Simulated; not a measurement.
The numbers below are computed, except where a source is named.
All-electron atom: Lr III in [Rn] 5f14 7s1 (the NIST ground configuration).

Level of theory: Dirac Kohn-Sham, LDA (Slater exchange, VWN5 correlation), spin-unpolarised, spherical densities, finite nucleus; Fermi nuclear charge, rms radius 5.95 fm (estimated from 0.836 A^(1/3) + 0.57 fm) (a radial shooting solver on a logarithmic mesh with Libxc functionals).

Energy parts (hartree):
| part | energy |
|---|---|
| total | -37707.6671 |
| kinetic | 49604.4618 |
| electron-nucleus | -100504.3569 |
| Hartree | 13767.9436 |
| exchange-correlation | -575.7157 |

Orbitals (lengths in bohr, moments of r in powers of bohr; <r^-3> diverges for s and p1/2; r(max) is where P^2 peaks):
orbital  occ.  eigenvalue (hartree)    r(max)  <r^-3>      <r^2>      <r>
1s1/2       2             -5628.496  0.006502       -  0.0001873  0.01144
2s1/2       2             -1100.106   0.04048       -   0.002703  0.04707
2p1/2       2             -1067.448   0.02772       -   0.001801  0.03734
2p3/2       4             -816.7125   0.03821   53680   0.002953  0.04919
3s1/2       2             -287.7076    0.1152       -    0.01762   0.1234
3p1/2       2             -272.2093    0.1056       -    0.01558   0.1150
3p3/2       4             -212.7653    0.1262   14000    0.02158   0.1361
3d3/2       4             -188.3029   0.09605    2522    0.01595   0.1165
3d5/2       6             -177.1517    0.1013    1800    0.01751   0.1225
4s1/2       2             -78.28941    0.2552       -    0.07995   0.2658
4p1/2       2             -70.95910    0.2498       -    0.07842   0.2621
4p3/2       4             -54.60064    0.2884    3929     0.1037   0.3020
4d3/2       4             -43.03146    0.2747   681.1     0.1001   0.2948
4d5/2       6             -40.18044    0.2851   470.5     0.1077   0.3061
4f5/2       6             -24.92053    0.2362   123.9    0.09576   0.2873
4f7/2       8             -24.11447    0.2407   113.9    0.09918   0.2927
5s1/2       2             -18.78678    0.5154       -     0.3213   0.5357
5p1/2       2             -15.68237    0.5238       -     0.3395   0.5494
5p3/2       4             -11.30902    0.5998    1042     0.4501   0.6329
5d3/2       4              -6.76805    0.6306   156.5     0.5358   0.6866
5d5/2       6              -6.12841    0.6541   105.6     0.5807   0.7148
6s1/2       2              -3.19730     1.074       -      1.544    1.175
6p1/2       2              -2.24716     1.155       -      1.897    1.298
6p3/2       4              -1.56136     1.378   149.6      2.792    1.574
5f5/2       6              -1.09087    0.7564   15.88      1.149   0.9732
5f7/2       8              -0.99280    0.7730   14.08      1.237    1.007
7s1/2       1              -0.68298     2.660       -      9.824    2.969

The highest occupied level is 7s1/2 at -18.585 eV. For comparison, the ionisation energy in NIST's Atomic Spectra Database is 21.80 eV (theoretical). In exact Kohn-Sham theory the highest level is minus the ionisation energy, but local and semilocal functionals leave it too shallow, through self-interaction and a potential that decays too fast; potentials with the right tail come closer. The density falls to 0.001 e/bohr^3 at r = 4.02 bohr.

Beside tabulated values, note that spin-unpolarised runs miss the spin-polarisation part of the exchange energy of open shells.

Cost: the run behind this took 0.19 s of wall time on one thread (processor not recorded).
